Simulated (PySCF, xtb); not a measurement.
diethyl ether (C₄H₁₀O), SMILES CCOCC. Other conformers were not sampled.

Harmonic wavenumbers (cm⁻¹) from xtb with GFN2-xTB at its own minimum, in rising order: 59, 116, 200, 206, 295, 361, 500, 820, 840, 881, 958, 1069, 1083, 1098, 1130, 1152, 1180, 1256, 1276, 1343, 1349, 1398, 1401, 1464, 1475, 1488, 1495, 1496, 1501, 2834, 2848, 2875, 2962, 3039, 3044, 3046, 3047, 3051, 3055.

Problem. What does PBE0-D3(BJ)/def2-SVP in PySCF 2.14.0 give at its own minimum? (The exact figures need the calculation; the answer reports its results.)

Solution. 54, 122, 221, 258, 316, 381, 508, 798, 820, 863, 946, 1076, 1105, 1125, 1179, 1197, 1234, 1293, 1330, 1369, 1378, 1413, 1434, 1451, 1458, 1465, 1476, 1483, 1512, 2977, 2992, 3023, 3060, 3065, 3107, 3156, 3161, 3166, 3167. Paired by order, the mean absolute difference is 45 cm⁻¹ and the zero-point energies are 83.9 and 86.0 kcal/mol.
